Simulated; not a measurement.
Hs, configuration [Rn] 5f14 6d6 7s2.

All-electron calculation, Dirac Kohn-Sham, PBEsol, spin-unpolarised, spherical densities, finite nucleus; open shells fill j = l - 1/2 first; Fermi nuclear charge, rms radius 5.97 fm (estimated from 0.836 A^(1/3) + 0.57 fm). Program: a radial shooting solver on a logarithmic mesh with Libxc functionals.

Energy parts (hartree):
| part | energy |
|---|---|
| total | -42851.6173 |
| kinetic | 58821.4240 |
| electron-nucleus | -116517.6770 |
| Hartree | 15487.6171 |
| exchange-correlation | -642.9813 |

Orbitals (lengths in bohr, moments of r in powers of bohr; <r^-3> diverges for s and p1/2; r(90%) holds 90 % of the orbital's charge):
orbital	occ.	eigenvalue (hartree)	<r^2>	r(90%)	<r^-3>	small-component weight
1s1/2	2	-6373.044	0.0001602	0.0199	-	1.87e-01
2s1/2	2	-1271.939	0.002290	0.0695	-	4.58e-02
2p1/2	2	-1237.182	0.001498	0.0590	-	4.64e-02
2p3/2	4	-912.7840	0.002647	0.0759	64330	3.59e-02
3s1/2	2	-336.9718	0.01504	0.169	-	1.61e-02
3p1/2	2	-320.1496	0.01320	0.161	-	1.61e-02
3p3/2	4	-242.3877	0.01917	0.193	17170	1.30e-02
3d3/2	4	-215.9465	0.01409	0.171	3104	1.29e-02
3d5/2	6	-202.0477	0.01562	0.179	2132	1.22e-02
4s1/2	2	-93.95239	0.06785	0.351	-	6.19e-03
4p1/2	2	-85.83131	0.06610	0.349	-	6.11e-03
4p3/2	4	-64.00877	0.09059	0.407	4941	4.91e-03
4d3/2	4	-51.30157	0.08661	0.405	867.5	4.68e-03
4d5/2	6	-47.64190	0.09373	0.421	575.5	4.43e-03
4f5/2	6	-30.92119	0.08152	0.405	154.5	4.08e-03
4f7/2	8	-29.86154	0.08468	0.412	140.9	3.97e-03
5s1/2	2	-23.24290	0.2668	0.687	-	2.28e-03
5p1/2	2	-19.69645	0.2789	0.707	-	2.18e-03
5p3/2	4	-13.63683	0.3809	0.826	1363	1.70e-03
5d3/2	4	-8.46046	0.4396	0.899	212.4	1.46e-03
5d5/2	6	-7.58610	0.4779	0.938	137.7	1.36e-03
6s1/2	2	-3.79061	1.182	1.45	-	6.23e-04
6p1/2	2	-2.59898	1.392	1.59	-	5.30e-04
5f5/2	6	-1.62011	0.7418	1.21	25.05	9.11e-04
6p3/2	4	-1.48189	2.104	1.97	231.3	3.53e-04
5f7/2	8	-1.45515	0.7827	1.25	22.30	8.71e-04
7s1/2	2	-0.27817	8.894	4.12	-	7.86e-05
6d3/2	4	-0.22320	4.746	3.11	18.00	1.64e-04
6d5/2	2	-0.15410	5.835	3.48	10.27	1.35e-04
7p1/2	0	-0.08585	16.66	5.81	-	4.07e-05

The highest occupied level is 6d5/2 at -4.193 eV. Summed over all electrons, <r^2> = 82.97 bohr^2, which gives a Langevin (diamagnetic) susceptibility term of -65.7 x 10^-6 cm^3/mol. The density falls to 0.001 e/bohr^3 at r = 4.62 bohr. For comparison, the ionisation energy in NIST's Atomic Spectra Database is 7.6 eV (semi-empirical). In exact Kohn-Sham theory the highest level is minus the ionisation energy, but local and semilocal functionals leave it too shallow, through self-interaction and a potential that decays too fast; potentials with the right tail come closer. The electron density at the nucleus is 2.456e+07 e/bohr^3.

Beside tabulated values, note that spin-unpolarised runs miss the spin-polarisation part of the exchange energy of open shells.

Cost: the calculation behind this took 0.22 s of wall time on one thread (processor not recorded).
